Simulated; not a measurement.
Program: an electronic-structure code.

input.yaml

```yaml
crystal:
  periodic: [false, false, false]
  atoms:
    - { symbol: Al, position_ang: [-0.001319, -0.001087, -0.509277] }
    - { symbol: Cl, position_ang: [-0.002366, -0.014327, 1.558621] }
    - { symbol: F, position_ang: [1.418049, 0.004244, -1.343691] }
    - { symbol: F, position_ang: [-1.419793, 0.004712, -1.345207] }
    - { symbol: Si, position_ang: [0.00397, 0.001373, 5.546482] }
    - { symbol: H, position_ang: [-0.769229, -1.197224, 5.990033] }
    - { symbol: H, position_ang: [1.423708, -0.06534, 6.005858] }
    - { symbol: H, position_ang: [-0.65302, 1.267649, 5.989379] }
magnetization:
  spin_polarized: true
  initial_magnetization: 1
basis:
  gaussian: { orbitals: def2-SVP }
hamiltonian:
  xc: pbe0
neb:
  order_check: false
  images: 0
  f_tol: 0.03
  max_iterations: 8
  climbing: false
  final_atoms:
    - { symbol: Al, position_ang: [0.19171989, -0.60805196, 0.86022072] }
    - { symbol: Cl, position_ang: [-0.3248849, 1.32906317, 2.59699543] }
    - { symbol: F, position_ang: [1.43978151, 0.15423822, 0.05363992] }
    - { symbol: F, position_ang: [-1.30130282, -0.6370719, 0.11200003] }
    - { symbol: Si, position_ang: [-0.04079002, 0.11244777, 4.3063207] }
    - { symbol: H, position_ang: [-1.01323187, -1.00566222, 4.22206063] }
    - { symbol: H, position_ang: [1.3665967, -0.35728983, 4.28650084] }
    - { symbol: H, position_ang: [-0.31788847, 1.01232674, 5.45445972] }
  initial_path:
    images:
      - { positions_ang: [[-0.001319, -0.001087, -0.509277], [-0.002366, -0.014327, 1.558621], [1.418049, 0.004244, -1.343691], [-1.419793, 0.004712, -1.345207], [0.00397, 0.001373, 5.546482], [-0.769229, -1.197224, 5.990033], [1.423708, -0.06534, 6.005858], [-0.65302, 1.267649, 5.989379]] }
      - { positions_ang: [[-0.0006346, -0.00041157, -0.25463862], [-0.00118067, -0.00715113, 2.01931038], [1.44080708, 0.00228993, -1.0943323], [-1.44161392, 0.0025334, -1.09511693], [0.00196523, 0.00058172, 5.22824087], [-0.75644246, -1.17778787, 5.69365377], [1.39917958, -0.06525273, 5.70163825], [-0.64208025, 1.24519826, 5.69344259]] }
      - { positions_ang: [[4.979e-05, 0.00026385, -2.4e-07], [4.67e-06, 2.473e-05, 2.47999975], [1.46356517, 0.00033585, -0.8449736], [-1.46343483, 0.0003548, -0.84502686], [-3.955e-05, -0.00020956, 4.90999974], [-0.74365591, -1.15835174, 5.39727455], [1.37465116, -0.06516546, 5.39741849], [-0.6311405, 1.22274752, 5.39750617]] }
      - { positions_ang: [[0.09588484, -0.30389406, 0.43011024], [-0.16244012, 0.66454395, 2.53849759], [1.45167334, 0.07728704, -0.39566684], [-1.38236883, -0.31835855, -0.36651341], [-0.02041478, 0.0561191, 4.60816022], [-0.87844389, -1.08200698, 4.80966759], [1.37062393, -0.21122764, 4.84195967], [-0.47451449, 1.11753713, 5.42598295]] }
      - { positions_ang: [[0.19171989, -0.60805196, 0.86022072], [-0.3248849, 1.32906317, 2.59699543], [1.43978151, 0.15423822, 0.05363992], [-1.30130282, -0.6370719, 0.11200003], [-0.04079002, 0.11244777, 4.3063207], [-1.01323187, -1.00566222, 4.22206063], [1.3665967, -0.35728983, 4.28650084], [-0.31788847, 1.01232674, 5.45445972]] }
```

Run as:

```bash
$ dft run input.yaml --threads 4 --pin off --max-ram 5120MiB --backend cpu --events-out ev --progress --plain --runs-dir out
```

Problem. What does the program answer?

Solution. The input was rejected before any iteration.

```
Error: 2 input errors — fix all and re-run
  1. invalid value for `neb.images`: must be ≥ 1; got 0
  2. invalid value for `neb.initial_path`: its number of entries is 5 where neb.images is 0 — a listed band holds both endpoints and every movable image in path order, neb.images + 2 = 2 entries, and is never re-spaced: set neb.images to 3, or list 2 entries
```

The PBE0/def2-SVP path search behind this (8 atoms in its input) lasted 0.03 s of wall time on 4 threads of Arm Neoverse V1. The host was shared, and the program was a development build.
